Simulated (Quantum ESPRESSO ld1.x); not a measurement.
Problem. These are the eigenvalues of the occupied orbitals of an atom or ion with whole-number occupations (Ry). Calculated with ld1.x of Quantum ESPRESSO 7.5: Dirac Kohn-Sham, PW91, spin-unpolarised, spherical densities, point nucleus.

1s1/2: -11358.8440
2s1/2: -2259.5575
2p1/2: -2186.1682
2p3/2: -1682.9042
3s1/2: -627.2675
3p1/2: -594.3359
3p3/2: -474.8544
3d3/2: -425.9568
3d5/2: -403.6347
4s1/2: -205.6226
4p1/2: -190.3986
4p3/2: -157.2476
4d3/2: -134.1148
4d5/2: -128.3265
4f5/2: -97.9794
4f7/2: -96.3245
5s1/2: -83.6836
5p1/2: -77.1448
5p3/2: -67.4306
5d3/2: -57.7338
5d5/2: -56.1245

Which element is it, and in what charge state? The configuration may be excited. Open shells, if any, fill j = l - 1/2 first.

Solution. Z = 103, lawrencium, charge +26: Lr26+ in [Xe] 4f14 5d9. The list shows which subshells hold electrons but not how many an open one holds; the 1s level, -5679.4 hartree, gives Z - s = 106.6 by -(Z - s)^2/2, which with screening and relativity narrows Z to a few neighbours, and the depths of the outer levels then fix element, charge and occupations together.

The calculation behind this needed 2.2 s on one thread (processor not recorded).
